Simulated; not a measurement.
The argon ion Ar4+, configuration [Ne] 3s2 3p2. Method: scalar-relativistic Kohn-Sham, r2SCAN, spin-polarised, spherical densities, finite nucleus; open shells are filled with parallel spins first; meta-GGA in the generalised Kohn-Sham scheme; Fermi nuclear charge, rms radius 3.4274 fm; computed with a radial shooting solver on a logarithmic mesh with Libxc functionals.

Unscreened Slater integrals over Kohn-Sham orbitals (hartree). They are taken over the spin-up orbitals.

F0(3p,3p): 0.67640
F2(3p,3p): 0.34771
F0(3p,3s): 0.69551
G1(3p,3s): 0.46865
F0(3p,2p): 0.90874
F2(3p,2p): 0.17677
G0(3p,2p): 0.072058
G2(3p,2p): 0.073306
F0(3p,2s): 0.89491
G1(3p,2s): 0.055355
F0(3s,3s): 0.71679
F0(3s,2p): 0.94450
G1(3s,2p): 0.077534
F0(3s,2s): 0.93395
G0(3s,2s): 0.062150
F0(2p,2p): 2.4472
F2(2p,2p): 1.1403
F0(2p,2s): 2.2995
G1(2p,2s): 1.3541
F0(2s,2s): 2.2021

Derived for the open shells (J is the average intra-shell exchange parameter used in DFT+U). 3p: J = F2/5 = 0.06954 hartree; in LS coupling 1D lies 6 F2/25 = 0.08345 hartree above 3P.

Run time: the run behind this took 0.16 s of wall time on one thread (processor not recorded).
